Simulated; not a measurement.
Results of a calculation; reference values are marked as such.
He I, configuration [He] (the NIST ground configuration). Level of theory: Dirac Kohn-Sham, BLYP, spin-unpolarised, spherical densities, finite nucleus; Gaussian nuclear charge, rms radius 1.6755 fm (a radial shooting solver on a logarithmic mesh with Libxc functionals).

Normalised radial functions P(r) = r R(r) (large component), r in bohr:

```
   r/bohr * 1s1/2 (the largest magnitude, 0.924, reaches the edge; | marks zero)
  0.03456 |        *
  0.03744 |         *
  0.04056 |          *
  0.04394 |           *
   0.0476 |           *
  0.05156 |            *
  0.05586 |             *
  0.06051 |              *
  0.06555 |                *
  0.07101 |                 *
  0.07692 |                  *
  0.08333 |                   *
  0.09027 |                     *
  0.09779 |                      *
   0.1059 |                        *
   0.1148 |                         *
   0.1243 |                           *
   0.1347 |                             *
   0.1459 |                              *
    0.158 |                                *
   0.1712 |                                  *
   0.1855 |                                    *
   0.2009 |                                      *
   0.2176 |                                        *
   0.2358 |                                         *
   0.2554 |                                           *
   0.2767 |                                             *
   0.2997 |                                               *
   0.3221 |                                                *
   0.3489 |                                                  *
    0.378 |                                                   *
   0.4094 |                                                    *
   0.4435 |                                                     *
   0.4805 |                                                      *
   0.5205 |                                                      *
   0.5638 |                                                      *
   0.6108 |                                                      *
   0.6617 |                                                     *
   0.7168 |                                                    *
   0.7765 |                                                   *
   0.8412 |                                                  *
   0.9112 |                                                *
   0.9871 |                                              *
    1.069 |                                           *
    1.158 |                                         *
    1.255 |                                      *
    1.359 |                                   *
    1.473 |                                *
    1.595 |                            *
    1.728 |                         *
    1.872 |                      *
    2.028 |                   *
    2.197 |                *
     2.38 |             *
    2.578 |           *
    2.793 |         *
    3.025 |       *
    3.277 |     *
     3.55 |   *
    3.846 |  *
```

1s1/2: eigenvalue -15.916 eV, 0 radial nodes, <r> = 0.946 bohr, 90 % of the charge inside 1.74 bohr.

The run behind this took 0.04 s of wall time on one thread (processor not recorded).
